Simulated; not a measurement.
`O[Si](O)(F)[SiH2]F` + `C=C[Si](O)(O)F` → `C=C[SiH2][Si](O)(O)F` + `O[Si](O)(F)F`  (redistribution)

Calculated with an electronic-structure code (gas phase, PBE0-D4/def2-TZVP geometries, no zero-point term in ΔE). CCSD(T)/CBS is the MP2 limit (def2-TZVPP, def2-QZVPP) plus CCSD(T) − MP2 in def2-TZVPP, frozen cores. DFT in def2-TZVPP. One conformer a species, not always the lowest.

`O[Si](O)(F)[SiH2]F`:

Cartesian coordinates in Å:
```
O 1.149 -0.679 -1.416
Si -0.093 0.121 -0.718
O 0.128 1.711 -0.957
F -1.439 -0.389 -1.417
Si -0.285 -0.187 1.595
F -0.390 -1.767 1.879
H 1.036 -1.608 -1.624
H 0.479 2.015 -1.796
H -1.500 0.461 2.150
H 0.916 0.323 2.303
```

`C=C[Si](O)(O)F`:

Z-matrix (Å, degrees):
```
Si
C 1 1.837
O 1 1.623 2 108.5
O 1 1.633 2 113.3 3 -121.6
F 1 1.600 2 108.8 3 119.5
C 2 1.330 1 122.3 3 118.8
H 2 1.088 1 119.1 3 -61.3
H 3 0.958 1 118.4 2 -171.0
H 4 0.958 1 117.5 2 -89.9
H 6 1.086 2 122.2 1 179.9
H 6 1.086 2 121.5 1 -0.6
```

`C=C[SiH2][Si](O)(O)F`:

Z-matrix (Å, degrees):
```
Si
C 1 1.863
Si 1 2.336 2 111.7
H 1 1.490 2 111.1 3 -123.2
H 1 1.492 2 109.9 3 119.0
C 2 1.330 1 124.3 3 11.6
H 2 1.089 1 117.6 3 -168.7
O 3 1.638 1 115.0 2 66.7
O 3 1.628 1 109.3 2 -53.5
F 3 1.603 1 108.0 2 -174.0
H 6 1.087 2 121.8 1 179.7
H 6 1.086 2 122.1 1 0.3
H 8 0.958 3 118.3 1 74.7
H 9 0.960 3 118.1 1 167.5
```

`O[Si](O)(F)F`:

Cartesian coordinates in Å:
```
O 1.016 0.704 0.874
Si -0.159 0.063 -0.020
O 0.426 -1.278 -0.690
F -1.447 -0.273 0.835
F -0.652 1.108 -1.102
H 0.999 1.644 1.055
H -0.183 -1.969 -0.951
```

```tsv
level	ΔE (kcal/mol)	difference from CCSD(T)/CBS
PBE-D4	-5.9	0.5
r2SCAN-D4	-6.9	-0.5
PBE0-D4	-6.5	-0.1
ωB97X-V	-5.4	1.0
ωB97M-V	-5.9	0.5
B2PLYP	-5.4	1.0
PBE	-5.4	1.0
r2SCAN	-6.7	-0.3
PBE0	-6.1	0.3
HF/def2-TZVPP	-5.2	1.2
MP2/def2-TZVPP	-6.8	-0.4
SCS-MP2/def2-TZVPP	-6.1	0.3
CCSD/def2-TZVPP	-6.6	-0.2
CCSD(T)/def2-TZVPP	-6.8	-0.4
HF/def2-QZVPP	-5.2	1.2
CCSD/CBS(def2)	-6.2	0.2
CCSD(T)/CBS	-6.4	0
```

Largest T1 diagnostic among the species: 0.013.

In def2-TZVPP, CCSD(T) changes the Hartree–Fock value by −1.7 kcal/mol (the triples alone add −0.3 kcal/mol) and MP2 changes it by −1.6 kcal/mol.

CCSD(T)/CBS has its own doubt, a few kJ/mol and more with outer-core shells, so smaller differences from it don't rank the levels.

Wall-clock times of runs on species here (7 to 14 atoms): PBE-D4/def2-TZVPP single point (4 runs), 2.8 to 6.5 s each on 2 to 4 threads, plus one NVIDIA H100 GPU for one of the runs; wB97X-V/def2-TZVPP single point (4 runs), 8.5 to 14 s each on 2 to 4 threads, plus one NVIDIA H100 GPU for one of the runs; MP2/def2-QZVPP single point (4 runs), 8 to 40 s each on 2 to 4 threads, plus one NVIDIA H100 GPU for one of the runs; CCSD(T)/def2-TZVPP single point (4 runs), 19 s to 6.1 min each on 2 to 4 threads, plus one NVIDIA H100 GPU for one of the runs. They ran on various AMD EPYC and Arm Neoverse processors (where recorded). Some hosts and some GPUs were shared, and the program was a development build.
